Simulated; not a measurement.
Species: Rn III. Configuration: [Hg] 6p4.

All-electron calculation, scalar-relativistic Kohn-Sham, exchange-only B88, spin-unpolarised, spherical densities, point nucleus. Program: a radial shooting solver on a logarithmic mesh with Libxc functionals.

Energy parts (hartree):
| part | energy |
|---|---|
| total | -23551.9469 |
| kinetic | 27037.0763 |
| electron-nucleus | -59061.8632 |
| Hartree | 8888.2236 |
| exchange | -415.3835 |

Orbitals (lengths in bohr, moments of r in powers of bohr; <r^-3> diverges for s and p1/2):
orbital,occ.,eigenvalue (hartree),<r^4>,<r^-3>,<r^2>
1s,2,-3626.443,2.775e-07,-,0.0003147
2s,2,-660.9195,0.00003925,-,0.004746
2p,6,-560.2864,0.00003375,35880,0.004118
3s,2,-162.5987,0.001397,-,0.03045
3p,6,-134.1588,0.001598,8477,0.03196
3d,10,-106.9765,0.001228,995.3,0.02651
4s,2,-39.27465,0.02952,-,0.1434
4p,6,-29.96781,0.04013,2143,0.1654
4d,10,-19.76490,0.05228,225.5,0.1832
4f,14,-8.64373,0.07192,47.99,0.1963
5s,2,-8.09270,0.6187,-,0.6603
5p,6,-5.37544,1.055,447.1,0.8516
5d,10,-2.37715,2.751,34.63,1.319
6s,2,-1.44823,19.56,-,3.664
6p,4,-0.87901,49.73,58.48,5.753

The highest occupied level is 6p at -23.919 eV. Summed over all electrons, <r^2> = 56.37 bohr^2, which gives a Langevin (diamagnetic) susceptibility term of -44.6 x 10^-6 cm^3/mol.

The calculation behind this needed 0.23 s of wall time on one thread (processor not recorded).
